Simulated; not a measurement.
Cartesian coordinates (Å):
SMILES: CB(C)O
```xyz
11

C     -1.2466    -0.3608     0.4037
B      0.0307     0.3333    -0.2042
C      1.4654    -0.2847    -0.0561
O     -0.0667     1.5063    -0.8929
H     -1.4969    -1.2414    -0.2003
H     -1.0603    -0.7378     1.4134
H     -2.1370     0.2746     0.4361
H      2.2013     0.1866    -0.7098
H      1.8084    -0.1570     0.9779
H      1.4667    -1.3637    -0.2372
H     -0.9649     1.8447    -0.9306
```
Charge 0, multiplicity 1.

These are frozen-core CCSD(T)/cc-pVTZ // PBE0-D4/def2-TZVP in values and carry that method's errors.

```json
{
 "HF energy": "-179.49992 Ha",
 "MP2 correlation energy": "-0.70160 Ha"
}
```

Problem. Estimate the CCSD correlation energy, the (T) correction, the total energy and the T1 diagnostic.

Solution. 
```
Item                             Value
-----------------------  -------------
CCSD correlation energy    -0.73842 Ha
(T) correction             -0.02709 Ha
CCSD(T) total energy     -180.26542 Ha
T1 diagnostic                    0.011
```
